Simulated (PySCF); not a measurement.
Question: Give a PBE0-D3(BJ)/def2-SVP geometry of `O([SiH3])CC=O`.

Answer: 
```xyz
11
C2H6O2Si angstrom
O      3.0822    0.7512    0.6160
C      2.0465    0.1844    0.4086
C      0.7069    0.8847    0.3664
O     -0.2977   -0.0455    0.1030
Si    -1.9094    0.3545   -0.0749
H      1.9796   -0.9204    0.2257
H      0.5662    1.4010    1.3375
H      0.7681    1.6779   -0.4061
H     -2.0810    1.3204   -1.2047
H     -2.6264   -0.9160   -0.3555
H     -2.4310    0.9898    1.1751
```

Any rigid rotation of these coordinates is as good. Atoms count from 1 in this order. The C–O distances run from 1.199 Å (O1=C2, drawn double) to 1.394 Å (C3–O4, drawn single), a spread of 0.195 Å. O4 (silyl ether oxygen) is bent (angle 123.8°). The 5 heavy atoms lie in one plane (0.014 Å rms). Si5 (oxygen-bound silicon) is tetrahedral (angles from 106.3° to 110.7°).

Bonds between heavy atoms (Å): O1=C2 1.199, C2–C3 1.512, C3–O4 1.394, O4–Si5 1.670.

Method used: PBE0-D3(BJ)/def2-SVP geometry optimisation, gas phase (PySCF 2.14.0).

Whether it is a minimum is left open (no frequencies). The numbers are those of one conformer (O1–C2–C3–O4 180°, C2–C3–O4–Si5 -178°).

Time and hardware: the PBE0-D3(BJ)/def2-SVP geometry optimisation behind this (11 atoms in its input) took 22 s (wall time) on one thread (processor not recorded).
